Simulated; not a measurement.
Ln(SMe)3: gap (eV) at several levels, gas phase, relaxed structures. Core potentials for Ce, Er, Gd, Ho, Nd, Pr, Tb in the def2 sets, no spin–orbit coupling. HOMO and LUMO are taken over both spins. With an open 4f shell the SCF may have ended above the lowest state. A dash marks a value that wasn't run or was left out as unsound. The structures are stationary points that may keep the symmetry of their start.

| species | state | geometry | PBE-D4/def2-SVP | PBE-D4/def2-TZVP | r2SCAN-D4/def2-TZVP | PBE0-D4/def2-SVP | PBE0-D4/def2-TZVP |
| --- | --- | --- | --- | --- | --- | --- | --- |
| Pr(SMe)3 (C3H9PrS3) | triplet | r2SCAN-D4/def2-SVP | 0.58 | 0.59 | – | – | 4.24 |
| Gd(SMe)3 (C3H9GdS3) | octet | PBE-D4/def2-SVP | 1.60 | 1.61 | 2.97 | 4.24 | 4.31 |
| Tb(SMe)3 (C3H9S3Tb) | septet | r2SCAN-D4/def2-SVP | 0.78 | 0.78 | 1.72 | 4.34 | 4.39 |
| Ho(SMe)3 (C3H9HoS3) | quintet | PBE-D4/def2-SVP | 0.74 | 0.75 | – | 4.42 | – |
| Er(SMe)3 (C3H9ErS3) | quartet | PBE-D4/def2-SVP | 0.59 | 0.60 | 1.71 | 4.10 | 4.17 |

(1) Estimate the rows for Ce(SMe)3 (C3H9CeS3) (doublet, PBE-D4/def2-SVP geometry); Nd(SMe)3 (C3H9NdS3) (quartet, PBE-D4/def2-SVP geometry).

(1) 
```
            species    state         geometry  PBE-D4/def2-SVP  PBE-D4/def2-TZVP  r2SCAN-D4/def2-TZVP  PBE0-D4/def2-SVP  PBE0-D4/def2-TZVP
Ce(SMe)3 (C3H9CeS3)  doublet  PBE-D4/def2-SVP             0.53              0.53                 1.16              4.48               4.56
Nd(SMe)3 (C3H9NdS3)  quartet  PBE-D4/def2-SVP             1.03              1.09                 1.72              3.81               4.08
```

Over the 5 species that have every level, the mean is 0.91 at PBE-D4/def2-SVP, 0.92 at PBE-D4/def2-TZVP, 1.86 at r2SCAN-D4/def2-TZVP, 4.19 at PBE0-D4/def2-SVP, 4.30 at PBE0-D4/def2-TZVP. Orbital gaps grow with the share of exact exchange and aren't one observable across functionals.

Timing: 40 timed runs behind this (inputs of 16 atoms) took 9 s to 58 min of wall time each (median 90 s), on 4 threads of various AMD EPYC, Arm Neoverse and Intel Xeon processors. For example: PBE-D4/def2-SVP single point (7 runs), 9 to 91 s each; PBE-D4/def2-TZVP single point (8 runs), 19 s to 2.6 min each; PBE0-D4/def2-TZVP single point (7 runs), 44 s to 19 min each; r2SCAN-D4/def2-SVP relaxation (2 runs), 18 to 58 min each. The times give a sense of scale, and aren't a controlled comparison. The hosts were shared, so the times are rough. The program was a development build.
